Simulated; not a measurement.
# Molecular dynamics of C₂H₈ClIn

Input:

```yaml
crystal:
  periodic: [false, false, false]
  atoms:
    - { symbol: In, position_ang: [0.015262, 0.533954, -0.43523] }
    - { symbol: Cl, position_ang: [0.017363, 0.032159, 2.361864] }
    - { symbol: C, position_ang: [2.010513, 0.019384, -1.04803] }
    - { symbol: H, position_ang: [2.109199, -1.072044, -1.143721] }
    - { symbol: H, position_ang: [2.229336, 0.479455, -2.023823] }
    - { symbol: H, position_ang: [2.73373, 0.386967, -0.307897] }
    - { symbol: C, position_ang: [-1.990009, 0.04063, -1.035058] }
    - { symbol: H, position_ang: [-2.276085, -0.921558, -0.583711] }
    - { symbol: H, position_ang: [-2.685286, 0.818006, -0.689983] }
    - { symbol: H, position_ang: [-2.055503, -0.047591, -2.129485] }
    - { symbol: H, position_ang: [0.03402, 2.044762, 0.682931] }
    - { symbol: H, position_ang: [0.02786, 1.287477, 1.631743] }
basis:
  gaussian: { orbitals: def2-SVP }
hamiltonian:
  xc: pbe0
  dispersion: d4
md:
  timestep: 0.5
  n_steps: 200
  ensemble: nve
  temperature: 100.0
  initial_velocities: maxwell_boltzmann
  seed: 2737
```

Command:

```bash
$ dft run input.yaml --threads 4 --pin off --max-ram 5120MiB --backend cpu --events-out ev --progress --plain --runs-dir out
```

It starts at the highest image of a converged band, a first-order saddle point between two minima.

Output, in part (one step line in 4, the closing report, with atoms numbered from 0):

```
md step     0: t =     0.00 fs  T =   100.0 K  F+E_penalty+E_count = -19888.16305871 eV  E_kin = 0.129260 eV  conserved = -19888.03379871 eV  (25 SCF iters)
md step     4: t =     2.00 fs  T =    81.6 K  F+E_penalty+E_count = -19888.13883353 eV  E_kin = 0.105447 eV  conserved = -19888.03338608 eV  (24 SCF iters)
md step     8: t =     4.00 fs  T =    74.0 K  F+E_penalty+E_count = -19888.12923338 eV  E_kin = 0.095681 eV  conserved = -19888.03355225 eV  (23 SCF iters)
md step    12: t =     6.00 fs  T =    63.1 K  F+E_penalty+E_count = -19888.11515140 eV  E_kin = 0.081589 eV  conserved = -19888.03356259 eV  (24 SCF iters)
md step    16: t =     8.00 fs  T =    47.5 K  F+E_penalty+E_count = -19888.09463986 eV  E_kin = 0.061352 eV  conserved = -19888.03328831 eV  (23 SCF iters)
md step    20: t =    10.00 fs  T =    60.9 K  F+E_penalty+E_count = -19888.11236888 eV  E_kin = 0.078692 eV  conserved = -19888.03367715 eV  (23 SCF iters)
md step    24: t =    12.00 fs  T =    53.5 K  F+E_penalty+E_count = -19888.10261205 eV  E_kin = 0.069115 eV  conserved = -19888.03349731 eV  (23 SCF iters)
md step    28: t =    14.00 fs  T =    46.8 K  F+E_penalty+E_count = -19888.09393185 eV  E_kin = 0.060511 eV  conserved = -19888.03342087 eV  (23 SCF iters)
md step    32: t =    16.00 fs  T =    51.6 K  F+E_penalty+E_count = -19888.10028552 eV  E_kin = 0.066642 eV  conserved = -19888.03364327 eV  (24 SCF iters)
md step    36: t =    18.00 fs  T =    42.3 K  F+E_penalty+E_count = -19888.08803164 eV  E_kin = 0.054729 eV  conserved = -19888.03330277 eV  (23 SCF iters)
md step    40: t =    20.00 fs  T =    60.7 K  F+E_penalty+E_count = -19888.11202857 eV  E_kin = 0.078477 eV  conserved = -19888.03355189 eV  (24 SCF iters)
md step    44: t =    22.00 fs  T =    73.6 K  F+E_penalty+E_count = -19888.12882223 eV  E_kin = 0.095184 eV  conserved = -19888.03363851 eV  (24 SCF iters)
md step    48: t =    24.00 fs  T =    70.2 K  F+E_penalty+E_count = -19888.12406137 eV  E_kin = 0.090678 eV  conserved = -19888.03338343 eV  (23 SCF iters)
md step    52: t =    26.00 fs  T =    78.4 K  F+E_penalty+E_count = -19888.13502150 eV  E_kin = 0.101325 eV  conserved = -19888.03369614 eV  (25 SCF iters)
md step    56: t =    28.00 fs  T =    64.0 K  F+E_penalty+E_count = -19888.11609405 eV  E_kin = 0.082691 eV  conserved = -19888.03340327 eV  (25 SCF iters)
md step    60: t =    30.00 fs  T =    63.3 K  F+E_penalty+E_count = -19888.11520614 eV  E_kin = 0.081786 eV  conserved = -19888.03342019 eV  (23 SCF iters)
md step    64: t =    32.00 fs  T =    76.0 K  F+E_penalty+E_count = -19888.13188740 eV  E_kin = 0.098251 eV  conserved = -19888.03363660 eV  (23 SCF iters)
md step    68: t =    34.00 fs  T =    76.2 K  F+E_penalty+E_count = -19888.13185426 eV  E_kin = 0.098482 eV  conserved = -19888.03337259 eV  (24 SCF iters)
md step    72: t =    36.00 fs  T =    91.2 K  F+E_penalty+E_count = -19888.15152275 eV  E_kin = 0.117867 eV  conserved = -19888.03365578 eV  (24 SCF iters)
md step    76: t =    38.00 fs  T =    88.3 K  F+E_penalty+E_count = -19888.14761412 eV  E_kin = 0.114093 eV  conserved = -19888.03352067 eV  (24 SCF iters)
md step    80: t =    40.00 fs  T =    83.3 K  F+E_penalty+E_count = -19888.14103636 eV  E_kin = 0.107664 eV  conserved = -19888.03337273 eV  (23 SCF iters)
md step    84: t =    42.00 fs  T =    97.4 K  F+E_penalty+E_count = -19888.15946460 eV  E_kin = 0.125843 eV  conserved = -19888.03362146 eV  (23 SCF iters)
md step    88: t =    44.00 fs  T =    99.7 K  F+E_penalty+E_count = -19888.16228467 eV  E_kin = 0.128830 eV  conserved = -19888.03345514 eV  (24 SCF iters)
md step    92: t =    46.00 fs  T =   107.0 K  F+E_penalty+E_count = -19888.17182967 eV  E_kin = 0.138265 eV  conserved = -19888.03356499 eV  (24 SCF iters)
md step    96: t =    48.00 fs  T =   105.9 K  F+E_penalty+E_count = -19888.17045987 eV  E_kin = 0.136848 eV  conserved = -19888.03361187 eV  (24 SCF iters)
md step   100: t =    50.00 fs  T =    89.3 K  F+E_penalty+E_count = -19888.14892293 eV  E_kin = 0.115492 eV  conserved = -19888.03343097 eV  (23 SCF iters)
md step   104: t =    52.00 fs  T =    82.7 K  F+E_penalty+E_count = -19888.14037135 eV  E_kin = 0.106835 eV  conserved = -19888.03353666 eV  (23 SCF iters)
md step   108: t =    54.00 fs  T =    75.8 K  F+E_penalty+E_count = -19888.13141226 eV  E_kin = 0.097956 eV  conserved = -19888.03345660 eV  (24 SCF iters)
md step   112: t =    56.00 fs  T =    78.3 K  F+E_penalty+E_count = -19888.13469477 eV  E_kin = 0.101198 eV  conserved = -19888.03349664 eV  (26 SCF iters)
md step   116: t =    58.00 fs  T =    83.4 K  F+E_penalty+E_count = -19888.14135027 eV  E_kin = 0.107763 eV  conserved = -19888.03358722 eV  (23 SCF iters)
md step   120: t =    60.00 fs  T =    78.6 K  F+E_penalty+E_count = -19888.13505172 eV  E_kin = 0.101603 eV  conserved = -19888.03344864 eV  (23 SCF iters)
md step   124: t =    62.00 fs  T =    81.1 K  F+E_penalty+E_count = -19888.13830769 eV  E_kin = 0.104767 eV  conserved = -19888.03354031 eV  (23 SCF iters)
md step   128: t =    64.00 fs  T =    81.4 K  F+E_penalty+E_count = -19888.13867411 eV  E_kin = 0.105201 eV  conserved = -19888.03347304 eV  (23 SCF iters)
md step   132: t =    66.00 fs  T =    89.5 K  F+E_penalty+E_count = -19888.14916137 eV  E_kin = 0.115704 eV  conserved = -19888.03345755 eV  (23 SCF iters)
md step   136: t =    68.00 fs  T =   104.7 K  F+E_penalty+E_count = -19888.16899961 eV  E_kin = 0.135382 eV  conserved = -19888.03361768 eV  (23 SCF iters)
md step   140: t =    70.00 fs  T =   105.9 K  F+E_penalty+E_count = -19888.17040582 eV  E_kin = 0.136922 eV  conserved = -19888.03348428 eV  (23 SCF iters)
md step   144: t =    72.00 fs  T =   106.9 K  F+E_penalty+E_count = -19888.17177940 eV  E_kin = 0.138210 eV  conserved = -19888.03356961 eV  (23 SCF iters)
md step   148: t =    74.00 fs  T =    99.5 K  F+E_penalty+E_count = -19888.16209986 eV  E_kin = 0.128582 eV  conserved = -19888.03351819 eV  (23 SCF iters)
md step   152: t =    76.00 fs  T =    92.8 K  F+E_penalty+E_count = -19888.15335209 eV  E_kin = 0.119930 eV  conserved = -19888.03342163 eV  (23 SCF iters)
md step   156: t =    78.00 fs  T =    98.2 K  F+E_penalty+E_count = -19888.16052000 eV  E_kin = 0.126936 eV  conserved = -19888.03358375 eV  (23 SCF iters)
md step   160: t =    80.00 fs  T =    96.7 K  F+E_penalty+E_count = -19888.15841012 eV  E_kin = 0.124951 eV  conserved = -19888.03345928 eV  (23 SCF iters)
md step   164: t =    82.00 fs  T =   100.4 K  F+E_penalty+E_count = -19888.16334791 eV  E_kin = 0.129803 eV  conserved = -19888.03354468 eV  (24 SCF iters)
md step   168: t =    84.00 fs  T =    99.9 K  F+E_penalty+E_count = -19888.16262531 eV  E_kin = 0.129077 eV  conserved = -19888.03354840 eV  (24 SCF iters)
md step   172: t =    86.00 fs  T =    95.9 K  F+E_penalty+E_count = -19888.15737257 eV  E_kin = 0.123956 eV  conserved = -19888.03341639 eV  (24 SCF iters)
md step   176: t =    88.00 fs  T =   104.1 K  F+E_penalty+E_count = -19888.16808581 eV  E_kin = 0.134499 eV  conserved = -19888.03358633 eV  (23 SCF iters)
md step   180: t =    90.00 fs  T =   105.3 K  F+E_penalty+E_count = -19888.16953463 eV  E_kin = 0.136078 eV  conserved = -19888.03345705 eV  (22 SCF iters)
md step   184: t =    92.00 fs  T =   111.9 K  F+E_penalty+E_count = -19888.17814416 eV  E_kin = 0.144598 eV  conserved = -19888.03354646 eV  (23 SCF iters)
md step   188: t =    94.00 fs  T =   113.1 K  F+E_penalty+E_count = -19888.17981954 eV  E_kin = 0.146229 eV  conserved = -19888.03359076 eV  (24 SCF iters)
md step   192: t =    96.00 fs  T =   103.5 K  F+E_penalty+E_count = -19888.16715268 eV  E_kin = 0.133730 eV  conserved = -19888.03342268 eV  (24 SCF iters)
md step   196: t =    98.00 fs  T =   103.9 K  F+E_penalty+E_count = -19888.16793833 eV  E_kin = 0.134351 eV  conserved = -19888.03358738 eV  (24 SCF iters)
md step   200: t =   100.00 fs  T =    96.4 K  F+E_penalty+E_count = -19888.15806380 eV  E_kin = 0.124611 eV  conserved = -19888.03345305 eV  (26 SCF iters)
Total energy: -19888.15810065 eV, -730.8763295210 hartree
Atom 0 at     0.009603     0.647744    -0.514398 Å, force     0.210556     0.104042    -0.225590 eV/Å
Atom 1 at     0.036999    -0.090285     2.562205 Å, force    -0.087549     0.373601    -0.184108 eV/Å
Atom 2 at     1.921568    -0.255572    -0.987408 Å, force     0.069224     0.037624     0.538150 eV/Å
Atom 3 at     1.843135    -1.335296    -1.086948 Å, force    -0.129728    -0.488533    -0.041415 eV/Å
Atom 4 at     2.352334     0.116411    -1.921245 Å, force     0.102137     0.275461    -0.123130 eV/Å
Atom 5 at     2.611583    -0.057489    -0.144698 Å, force    -0.022652     0.079581    -0.286010 eV/Å
Atom 6 at    -1.901092    -0.239589    -0.997404 Å, force     0.362027    -0.144847     0.262197 eV/Å
Atom 7 at    -2.283934    -0.644746    -0.058504 Å, force    -0.299435     0.009213     0.318074 eV/Å
Atom 8 at    -2.609087     0.477728    -1.403669 Å, force    -0.294231     0.291492    -0.091885 eV/Å
Atom 9 at    -1.813650    -1.091458    -1.671307 Å, force     0.151806    -0.167252    -0.341284 eV/Å
Atom 10 at     0.143151     2.285671     0.127117 Å, force    -0.145857    -0.077501     0.091807 eV/Å
Atom 11 at    -0.171850     1.184665     2.396270 Å, force     0.083704    -0.292881     0.083192 eV/Å
Dipole moment:    -0.091061     0.043209     0.144833 e Å
```

The run went to its last step. The conserved energy stayed within 0.043 meV per atom of its start (net change 0.029 meV per atom), so the integration is sound. A run of 0.1 ps of so small a system gives no equilibrium averages. The orbitals stay closed-shell, which can raise the energy where a bond breaks towards radicals; this wasn't checked here.

Between its relaxed ends the band would form In1–H11, Cl2–H12 and break In1–Cl2, H11–H12. These pairs go: In1–H11 1.88 → 1.76 Å, Cl2–H12 1.45 → 1.30 Å, In1–Cl2 2.84 → 3.16 Å, H11–H12 1.21 → 2.54 Å. In the last frame they stand as after the step (other bonds may differ from the relaxed reactants and products). It ends as C2H7In + ClH. Pairs count as bonded within 1.25 times the sum of covalent radii (0.12 Å more for H–H).

Last frame:

```xyz
12
Properties=species:S:1:pos:R:3
In 0.010 0.648 -0.514
Cl 0.037 -0.090 2.562
C 1.922 -0.256 -0.987
H 1.843 -1.335 -1.087
H 2.352 0.116 -1.921
H 2.612 -0.058 -0.145
C -1.901 -0.240 -0.997
H -2.284 -0.645 -0.059
H -2.609 0.478 -1.404
H -1.814 -1.091 -1.671
H 0.143 2.286 0.127
H -0.172 1.185 2.396
```

The run took 6.3 min on 4 threads of Arm Neoverse V1, with other jobs on the host, peak memory 0.28 GiB.
